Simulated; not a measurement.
No3+, 99 electrons, occupied as [Rn] 5f13. All-electron calculation, scalar-relativistic Kohn-Sham, SCAN, spin-polarised, spherical densities, finite nucleus; open shells are filled with parallel spins first (spin-orbit coupling, left out, can overturn this in heavy ions); meta-GGA in the generalised Kohn-Sham scheme; Fermi nuclear charge, rms radius 5.9 fm (estimated from 0.836 A^(1/3) + 0.57 fm). Program: a radial shooting solver on a logarithmic mesh with Libxc functionals.

Normalised radial functions P(r) = r R(r), r in bohr:

| r | 6s up | 6p down | 5f up |
|---|---|---|---|
| 0.0004909 | 0.0635 | 0.0011 | 0.0000 |
| 0.0006707 | 0.0768 | 0.0018 | 0.0000 |
| 0.0009163 | 0.0917 | 0.0029 | 0.0000 |
| 0.001252 | 0.1081 | 0.0047 | 0.0000 |
| 0.00171 | 0.1248 | 0.0077 | 0.0000 |
| 0.002318 | 0.1398 | 0.0122 | 0.0000 |
| 0.003166 | 0.1509 | 0.0196 | 0.0000 |
| 0.004326 | 0.1529 | 0.0309 | 0.0000 |
| 0.005909 | 0.1393 | 0.0480 | 0.0000 |
| 0.008073 | 0.1025 | 0.0725 | 0.0001 |
| 0.01103 | 0.0366 | 0.1047 | 0.0004 |
| 0.01507 | -0.0564 | 0.1417 | 0.0012 |
| 0.02058 | -0.1572 | 0.1727 | 0.0034 |
| 0.02812 | -0.2211 | 0.1761 | 0.0096 |
| 0.03811 | -0.1870 | 0.1240 | 0.0250 |
| 0.05207 | -0.0166 | -0.0034 | 0.0617 |
| 0.07113 | 0.2200 | -0.1678 | 0.1381 |
| 0.09718 | 0.3054 | -0.2441 | 0.2712 |
| 0.1328 | 0.0483 | -0.0937 | 0.4461 |
| 0.1814 | -0.3571 | 0.2184 | 0.5751 |
| 0.2478 | -0.3341 | 0.3249 | 0.4952 |
| 0.3385 | 0.2610 | -0.0321 | 0.0938 |
| 0.4625 | 0.6124 | -0.4652 | -0.5158 |
| 0.6268 | 0.0493 | -0.3179 | -0.9818 |
| 0.8562 | -0.8405 | 0.3734 | -1.0672 |
| 1.17 | -1.0944 | 0.9101 | -0.8310 |
| 1.598 | -0.7010 | 0.8826 | -0.5013 |
| 2.183 | -0.2573 | 0.5111 | -0.2363 |
| 2.983 | -0.0495 | 0.1743 | -0.0816 |
| 4.075 | -0.0042 | 0.0314 | -0.0182 |
| 5.567 | -0.0001 | 0.0025 | -0.0022 |
| 7.605 | 0.0000 | 0.0001 | -0.0001 |

6s up: eigenvalue -93.834 eV, 5 radial nodes at r = 0.0126, 0.0532, 0.138, 0.300, 0.637 bohr, <r> = 1.20 bohr, 90 % of the charge inside 1.71 bohr. 6p down: eigenvalue -54.752 eV, 4 radial nodes at r = 0.0517, 0.146, 0.332, 0.734 bohr, <r> = 1.51 bohr, 90 % of the charge inside 2.18 bohr. 5f up: eigenvalue -37.189 eV, 1 radial node at r = 0.356 bohr, <r> = 1.00 bohr, 90 % of the charge inside 1.59 bohr.

Empty levels of this run are not shown, since the potential may be unsettled where no density lies.

Cost: the run behind this took 0.5 s on one thread (processor not recorded).
